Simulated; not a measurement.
`CB([SiH3])Cl`, relaxed with RKS PBE0-D4/def2-TZVP in the Gaussian-basis code of the program from a PBE-D4/def2-SVP geometry. The force threshold is 0.005 eV/Å; the program also tests the step.

The species carries charge 0 and has multiplicity 1.

Start:

```xyz
10

C     0.008    0.501    1.495
B    -0.228   -0.560    0.369
Si    0.090   -0.141   -1.599
Cl   -0.754   -2.194    0.802
H    -0.471    1.471    1.240
H     1.100    0.726    1.531
H    -0.313    0.184    2.507
H    -0.215   -1.292   -2.518
H     1.532    0.261   -1.808
H    -0.749    1.042   -2.020
```

Problem. How much energy does the relaxation release, and in how many steps? (Estimate.)

Solution. Computed: 0.04 eV, in 39 steps, 6 of them rejected.

Problem. Which bonds change most? (An estimate is asked.)

Solution. Computed: Si3–H9 from 1.511 to 1.490 Å; Si3–H10 from 1.510 to 1.490 Å; C1–H7 from 1.108 to 1.091 Å; C1–H5 from 1.112 to 1.095 Å.

Problem. Give the relaxed structure. (An estimate is asked.)

Solution. The program gave:
```xyz
10

C     0.177    0.430    1.525
B    -0.361   -0.428    0.348
Si    0.063   -0.101   -1.606
Cl   -1.406   -1.802    0.686
H     0.083    1.500    1.308
H     1.260    0.253    1.598
H    -0.272    0.210    2.494
H     0.560   -1.348   -2.249
H     1.080    0.971   -1.795
H    -1.185    0.315   -2.308
```

Wall times of runs on this molecule (10 atoms): PBE0-D4/def2-SVP single point, 2.3 s; PBE0-D4/def2-TZVP relaxation, 4.2 min; PBE0-D4/def2-TZVP vibrational analysis, 7.9 min. They ran on 2 threads (processor not recorded). The program was a development build.
